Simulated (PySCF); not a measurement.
# Finite-field polarisability of P²⁺ (phosphorus, charge +2)

[Ne] 3s2 3p1, 2P determinant. Calculation: PySCF 2.14, in dyall-acv3z (19s12p6d4f, 113 functions); the spin-free X2C one-electron Hamiltonian (Gaussian nucleus). Frozen: [Ne]. Energy changes in a uniform field (μhartree):

| axis | F (au) | HF | MP2 | CCSD | CCSD(T) |
| --- | --- | --- | --- | --- | --- |
| x | 0.0045 | -98.779 | -95.714 | -94.633 | -94.531 |
| x | 0.009 | -395.137 | -382.884 | -378.556 | -378.150 |
| y | 0.0047 | -100.032 | -97.431 | -95.803 | -95.749 |
| y | 0.0094 | -400.216 | -389.819 | -383.302 | -383.086 |

By symmetry the remaining axis equals x.

(1) Derive α along x at CCSD(T) from the two fields.

(2) And the mean polarisability at each level?

Answers

(1) With ΔE = −αF²/2 − γF⁴/24, α = −(16 ΔE(F) − ΔE(2F))/(6F²) = 9.336 bohr³.

(2) The components xx, yy, zz at CCSD(T) are 9.336, 8.668, 9.336, the third axis being equal by symmetry to one of the two computed. Means: HF 9.523, MP2 9.242, CCSD 9.122, CCSD(T) 9.114 bohr³.
